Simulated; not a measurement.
Reactions of C$_{3}$H$_{9}$BO (`BOC(C)C`).

Gas-phase electronic energies from the program, PBE0-D4/def2-TZVP geometries. CBS: MP2 limit from def2 TZ/QZ plus the TZ coupled-cluster correction, frozen cores. This one scheme is used for every species. Double bonds are as drawn, so ΔE can hold a change between cis and trans. No spin–orbit coupling; open shells (•) take unrestricted orbitals. One conformer a species, not always the lowest.

```csv
reaction,CCSD/CBS(def2) (kJ/mol),CCSD(T)/CBS(def2) (kJ/mol)
`BOC(C)C` → `BCC(C)O`,149,151
`BOC(C)C` → `CBOCC`,-36,-35
`BOC(C)C` → BH₃ + acetone,226,228
`BOC(C)C` → `CBCCO`,116,117
`BOC(C)C` → `[BH2]`• + `CC(C)[O]`•,613,626
`BOC(C)C` + `[OH][Al]([OH])[Cl]` → `C[O][Al]([OH])[Cl]` + `BOCC`,76,78
`BOC(C)C` → `BO` + propene,74,76
`BOC(C)C` + H–F → `BOC(C)F` + CH₄,14,16
`BOC(C)C` + `C/C=[CH]/[AlH2]` → `CC/C=[CH]/[AlH2]` + `BOCC`,16,17
`BOC(C)C` + H₂ → `BOCC` + CH₄,-55,-51
```

Largest T1 diagnostic: 0.017, for `CC(C)[O]`•.

Wall-clock times of runs on species here: PBE0-D4/def2-TZVP vibrational analysis (16 runs), 0.15 s to 5 min each. They ran on 2 to 4 threads of various AMD EPYC, Arm Neoverse and Intel Xeon processors (where recorded). Some shared hosts; development build.
